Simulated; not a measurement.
# Energy profile

The step: CH₄O ([CH3][OH]) + BH₂F ([BH2][F]) → CH₅BO ([BH2][O][CH3]) + HF; bonds formed: F2–H5; dative contacts that become bonds: B1–O6; bonds broken: B1–F2, H5–O6 (atoms numbered as in the saddle structure below).

B1  (-0.017, -1.220, -0.078)
F2  (1.298, -1.029, -1.135)
H3  (-1.009, -1.162, -0.747)
H4  (0.251, -2.187, 0.567)
H5  (1.267, -0.199, -0.437)
O6  (0.419, 0.059, 0.526)
C7  (-0.396, 1.210, 0.352)
H8  (0.188, 2.086, 0.633)
H9  (-1.268, 1.138, 1.004)
H10  (-0.733, 1.304, -0.685)
(Å)

Electronic energies by CCSD(T) at an estimated basis limit (MP2 extrapolated from triple and quadruple zeta, plus CCSD(T) − MP2 in triple zeta), on PBE0-D4/def2-TZVP structures; CH$_{6}$BFO, singlet; no counterpoise correction. Program: an electronic-structure code. Basis: def2-TZVPP and def2-QZVPP. Cores are frozen in the correlated methods. Extrapolation: Hartree–Fock as exp(−7.88 √X), correlation as X^−2.97.

(1) Give the profile in kJ/mol, counted from the separated reactants. (Judge from chemistry; the value comes from the calculation.)

No T1 diagnostic of these runs exceeds 0.014.

Answers

(1) By the calculation:
```csv
point,kJ/mol
"separated: BH$_{2}$F (linked as [BH2][F]; B1, F2, H3, H4; singlet) + CH$_{4}$O (linked as [CH3][OH]; H5, O6, C7, H8, H9, H10; singlet)",0.0
start structure,-57.8
saddle,44.3
end structure,-44.5
"separated: CH$_{5}$BO (linked as [BH2][O][CH3]; B1, H3, H4, O6, C7, H8, H9, H10; singlet) + HF (F2, H5; singlet)",-10.9
```

The step is the kind of ligand exchange by which a precursor binds to a hydroxyl group, or is hydrolysed, in atomic layer deposition of oxides.

For scale, one of the runs: CCSD(T)/def2-TZVPP, 208 basis functions, launched by `dft run in.yaml --threads 4 --pin off --events-out ev --progress --plain --max-ram 9574MiB`. Time: 44 s of wall clock on 4 CPU threads of an AMD EPYC 7R43; the host was shared. Peak host memory: 3.1 GiB.
